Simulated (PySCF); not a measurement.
## Partial charges of Ga(CO)F3

Species: Ga(CO)F3, CF3GaO.
Geometry (PBE0-D3(BJ)/def2-SVP, Å), atoms numbered from 1 in this order:
```xyz
6
CF3GaO angstrom
Ga    -0.0488   -0.0575   -0.8528
C      0.1108    0.0659    1.3925
O      0.1863    0.1104    2.5081
F      1.6618   -0.0477   -1.1819
F     -0.9551    1.4151   -1.0669
F     -0.8919   -1.5821   -0.8683
```

Density: PBE0/pcSseg-1 (pcSseg-2 on Ga) (PySCF); schemes: Mulliken, IAO, Hirshfeld and ESP-fitted. Geometry: PBE0-D3(BJ)/def2-SVP; no solvent, vibrations or thermal averaging. The calculation is non-relativistic, for gallium too.

Do the Mulliken, IAO, Hirshfeld and ESP-fitted schemes agree on where the charge is lowest?

All schemes pick atoms of one kind: Mulliken F4, F5 and F6 (-0.425); IAO F6 (-0.542); Hirshfeld F6 (-0.302); ESP-fitted F4 and F5 (-0.471).

At which atom do the 4 schemes differ most?

At Ga1: from +0.640 (Hirshfeld) to +1.359 e (IAO), 0.719 e apart.

What partial charge does each atom carry?

In e:

| atom | environment | Mulliken | IAO | Hirshfeld | ESP-fitted |
| --- | --- | --- | --- | --- | --- |
| Ga1 | gallium bonded to C and 3 F | +1.073 | +1.359 | +0.640 | +1.216 |
| C2 | carbon bonded to Ga and O | +0.291 | +0.358 | +0.263 | +0.197 |
| O3 | oxygen bonded to C | -0.089 | -0.091 | +0.002 | -0.001 |
| F4 | fluorine bonded to Ga | -0.425 | -0.541 | -0.301 | -0.471 |
| F5 | fluorine bonded to Ga | -0.425 | -0.541 | -0.301 | -0.471 |
| F6 | fluorine bonded to Ga | -0.425 | -0.542 | -0.302 | -0.470 |

Mean size of the charges over all atoms: IAO 0.572 e, ESP-fitted 0.471 e, Mulliken 0.455 e, Hirshfeld 0.301 e. Each set sums to the total charge, 0, to within 0.001 e. The ESP scheme fits charges at the nuclei, held to the total charge, to the electrostatic potential on points at 1.4 to 2.0 times the van der Waals radii.

Sum the charges by element, for elements with more than one atom.

| element | atoms | Mulliken | IAO | Hirshfeld | ESP-fitted |
| --- | --- | --- | --- | --- | --- |
| F | 3 | -1.276 | -1.625 | -0.904 | -1.412 |

How many electrons does the Mulliken scheme count on O3?

Z − q = 8 − (-0.089) = 8.089.

Time and hardware: the PBE0/pcSseg-1 Ga:pcSseg-2 NMR shielding run behind this (6 atoms in its input) needed 14 s of wall time on one thread of Arm Neoverse V2, with a peak memory of 0.79 GiB. The host was shared with other jobs, which can slow a run.
